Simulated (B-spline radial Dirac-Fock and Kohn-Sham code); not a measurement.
**Db⁷³⁺: scattering cross sections and density moments**

System: the Db⁷³⁺ ion in the configuration 1s2 2s2 2p6 3s2 3p6 3d10 4s2 4p2 (predicted ground configuration).

Input of the calculation (task.json; shells as n, l, electrons):

```json
{"items": [{
  "Z": 105,
  "q": 73,
  "cfg": [[1, 0, 2], [2, 0, 2], [2, 1, 6], [3, 0, 2], [3, 1, 6], [3, 2, 10], [4, 0, 2], [4, 1, 2]],
  "A": 268,
  "rrms": 5.9599,
  "do": ["scatter"],
  "s": [0.0, 0.09, 0.11, 0.13, 0.16, 0.19, 0.23, 0.27, 0.32, 0.39, 0.47, 0.56, 0.67, 0.8, 0.96, 1.15, 1.38, 1.65, 1.98, 2.38, 2.85, 3.41, 4.09],
  "pz": [0, 0.1, 0.2, 0.3, 0.4, 0.5, 0.6, 0.8, 1.0, 1.2, 1.4, 1.6, 1.8, 2.0, 2.5, 3.0, 4.0, 5.0, 7.0, 10.0, 15.0, 20.0, 30.0, 40.0, 60.0, 100.0],
  "hv_scatter": [2000, 8047.8, 10000, 17479.3, 50000, 100000, 200000, 500000]
}]}
```

Command: `python xray_run.py task.json out`

Model: Dirac-Fock densities. Program: a radial B-spline solver.

| Property | Result |
| --- | --- |
| Sum of ⟨r⟩ | 3.447 bohr |
| Sum of ⟨r²⟩ | 0.5712 bohr² |
| Sum of ⟨1/r⟩ | 828.33 per bohr |
| Langevin diamagnetic susceptibility | -0.452 × 10⁻⁶ cm³/mol |
| Lamb shielding (α²/3)Σ⟨1/r⟩ | 14700 ppm |

Coherent scattering is the Thomson cross section weighted by f₀², without anomalous dispersion; incoherent scattering is Klein-Nishina weighted by S. The Lamb formula is the non-relativistic shielding expression. Electron correlation is left out. A dash stands where the photon energy is too low for the impulse approximation behind that column.

```
hν (keV)  coherent (b)  incoherent (b)  incoherent per electron (b)
       2         678.9               –                            –
  8.0478         645.5               –                            –
      10         627.6               –                            –
 17.4793         540.9               –                            –
      50         232.7           6.296                        0.197
     100         90.13           9.023                        0.282
     200         30.31           9.918                        0.310
     500         6.157           8.395                        0.262
```

Incoherent scattering overtakes coherent scattering between 200 and 500 keV.
